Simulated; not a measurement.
A set of 12 reactions (ligand exchange), with CCSD(T)/CBS values in kJ/mol:

```tsv
reaction	ΔE
`C[O][SnH]([Cl])[O]C` + H₂S → `C[O][SnH]([SH])[O]C` + HCl	28.7
`FC[SiH2][AlH][Cl]` + H–F → `FC[SiH2]F` + `[AlH2][Cl]`	-96.8
`[NH]=[Ta]([NH2])([NH2])[OH]` + HCl → `[NH]=[Ta]([NH2])([OH])[Cl]` + NH₃	-90.8
`[GeH3][SiH2][GeH2][SiH2][GeH2][GeH3]` + H–F → `[F][GeH3]` + `[GeH3][SiH2][GeH2][SiH2][GeH3]`	-5.3
`C[SiH3]` + `C[SiH](N)O` → `C[SiH](N)O[SiH3]` + CH₄	-113.7
`[OH][In]([Br])[Br]` + HCl → `[OH][In]([Cl])[Br]` + HBr	21.4
`B[Si@@H]1C[C@H]1F` + `OCS` → `BSCO` + `FC1C[SiH2]1`	-112.2
`BCC(C)N` + NH₃ → `BN` + `CC(C)N`	-145.4
`[CH3][AlH][GeH3]` + `CNBF` → `C[N]([GeH3])BF` + `[CH3][AlH2]`	29.9
`[NH2][Ga]([F])[SH]` + CH₃OH → `C[O][Ga]([F])[SH]` + NH₃	-11.7
`COB(N)F` + HBr → `COB(F)Br` + NH₃	25.7
`[SiH3][O][Mg][SH]` + CH₃OH → `C[O][Mg][SH]` + `O[SiH3]`	39.4
```

Gas-phase electronic energies from the program, PBE0-D4/def2-TZVP geometries. CCSD(T)/CBS is the MP2 limit (def2-TZVPP, def2-QZVPP) plus CCSD(T) − MP2 in def2-TZVPP, frozen cores. This one scheme is used for every species. Functionals use def2-TZVPP. B3LYP here is the variant with VWN-RPA as its local correlation; programs differ in this. Elements past krypton have def2 core potentials. For Br, Ga, Ge, In, Mg, Sn, Ta outer-core shells are correlated without core-valence functions, which leaves a few kJ/mol of doubt a bond. Scalar relativity is left out up to krypton. One conformer a species, not always the lowest. Close contacts that the SMILES don't draw, and that count in the energies: Al···F 2.02 Å in `FC[SiH2][AlH][Cl]`.

Q: Give the mean, mean absolute and largest difference (level minus CCSD(T)/CBS, kJ/mol) for: PBE-D4, r2SCAN-D4, PBE0-D4, B3LYP-D4, B2PLYP, r2SCAN, PBE0, B3LYP, MP2/def2-TZVPP, SCS-MP2/def2-TZVPP, HF/def2-QZVPP, MP2/def2-QZVPP, HF/CBS(def2), MP2/CBS(def2). (Best estimate.)

A: The calculation gave: 
| level | mean | mean absolute | largest |
| --- | --- | --- | --- |
| PBE-D4 | 2.8 | 6.4 | 16.4 |
| r2SCAN-D4 | -1.2 | 4.1 | -11.9 |
| PBE0-D4 | 2.4 | 4.2 | 13.3 |
| B3LYP-D4 | -2.3 | 4.7 | -10.2 |
| B2PLYP | -4.3 | 5.9 | -20.1 |
| r2SCAN | -1.4 | 4.9 | -15.2 |
| PBE0 | 1.6 | 5.4 | 17.1 |
| B3LYP | -3.5 | 8.3 | -27.2 |
| MP2/def2-TZVPP | -4.0 | 4.0 | -10.8 |
| SCS-MP2/def2-TZVPP | -5.5 | 5.9 | -16.3 |
| HF/def2-QZVPP | -9.0 | 15.0 | -51.7 |
| MP2/def2-QZVPP | -3.4 | 3.6 | -8.6 |
| HF/CBS(def2) | -9.1 | 15.1 | -52.0 |
| MP2/CBS(def2) | -2.7 | 3.6 | -7.3 |

The largest T1 diagnostic in the set is 0.018, for `[NH]=[Ta]([NH2])([NH2])[OH]` (customary mark 0.02).

CCSD(T)/CBS is a level of theory with its own doubt, and the functionals carry their triple-zeta basis error, so these figures describe this set and don't rank the functionals.

Wall times of runs on species here (2 to 20 atoms): PBE-D4/def2-TZVPP single point (40 runs), 0.2 to 7.5 s each on 2 to 6 threads, plus one NVIDIA H100 GPU for 5 of the runs; B3LYP-D4/def2-TZVPP single point (40 runs), 0.25 to 13 s each on 2 to 6 threads, plus one NVIDIA H100 GPU for 5 of the runs; CCSD(T)/def2-TZVPP single point (40 runs), 0.25 s to 17 min each on 2 to 6 threads, plus one NVIDIA H100 GPU for 9 of the runs; PBE0-D4/def2-TZVP vibrational analysis (30 runs), 1.2 s to 4.7 min each on 2 to 4 threads, plus one NVIDIA H100 GPU for one of the runs. They ran on various AMD EPYC, Arm Neoverse and Intel Xeon processors (where recorded). Some hosts and some GPUs were shared, and the program was a development build.
